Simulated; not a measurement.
`[F][Sn]([F])([F])[Cl]` + `CB(Cl)Cl` → `[CH3][Sn]([F])([F])[F]` + boron trichloride at 400 K and 1 bar (redistribution).

Isolated molecules relaxed with PBE0-D4/def2-TZVP; ΔE leaves out vibrations. CCSD(T)/CBS is the MP2 limit (def2-TZVPP, def2-QZVPP) plus CCSD(T) − MP2 in def2-TZVPP, frozen cores. This one scheme is used for every species. Elements past krypton have def2 core potentials. For Sn outer-core shells are correlated without core-valence functions, which leaves a few kJ/mol of doubt a bond.

```
                 species  CCSD(T)/CBS energy (Eh)  H − E (kJ/mol)  S (J/(mol·K))
 `[F][Sn]([F])([F])[Cl]`               -973.31691            48.7          374.3
              `CB(Cl)Cl`               -984.30310           137.6          343.7
`[CH3][Sn]([F])([F])[F]`               -553.37465           144.7          400.1
             `ClB(Cl)Cl`              -1404.24732            41.0          308.8
```

H − E and S are ideal-gas, rigid-rotor, harmonic terms from PBE0-D4/def2-TZVP. 1 Eh = 2625.50 kJ/mol, R = 8.31446 J/(mol·K).

Problem. By hand: ΔE, ΔH, ΔS and ΔG.

Solution. ΔE = (-553.37465) + (-1404.24732) − (-973.31691) − (-984.30310) = -0.00196 Eh = -5.1 kJ/mol. Δ(H − E) = 144.7 + 41.0 − 48.7 − 137.6 = -0.6, so ΔH = -5.7 kJ/mol. ΔS = 400.1 + 308.8 − 374.3 − 343.7 = -9.1 J/(mol·K). ΔG = -5.7 − 400 × (-9.1)/1000 = -2.1 kJ/mol.

Problem. By hand: the equilibrium constant, and the temperature at which ΔG would vanish if ΔH and ΔS stayed fixed.

Solution. log₁₀ K = −ΔG/(RT ln 10) = 0.3. ΔG = 0 at ΔH/ΔS = 626 K, though so small a ΔH makes that figure unsure.

TΔS isn't small against ΔH here. The sign of ΔG lies within the doubt. A doubt of 5 kJ/mol in ΔE shifts log₁₀ K by 0.7 here. Modes under 60 cm⁻¹, often nearly free rotors, make the harmonic entropy too high. These are equilibria of isolated gas molecules and say nothing of rates. Largest T1 diagnostic: 0.014 (customary marks: 0.02 for closed shells, 0.045 for open ones).

Wall-clock times of runs on species here (4 to 8 atoms): PBE0-D4/def2-TZVPP single point (4 runs), 1.6 to 2 s each; MP2/def2-QZVPP single point (3 runs), 7 to 11 s each; PBE0-D4/def2-TZVP relaxation (4 runs), 6.5 to 51 s each; CCSD(T)/def2-QZVPP single point, 50 s; CCSD(T)/def2-TZVPP single point (4 runs), 6.5 s to 2.1 min each; PBE0-D4/def2-TZVP vibrational analysis (4 runs), 16 to 86 s each. They ran on 4 threads of Arm Neoverse V1 or Arm Neoverse V2 (where recorded). Some hosts were shared with other jobs. The program was a development build.
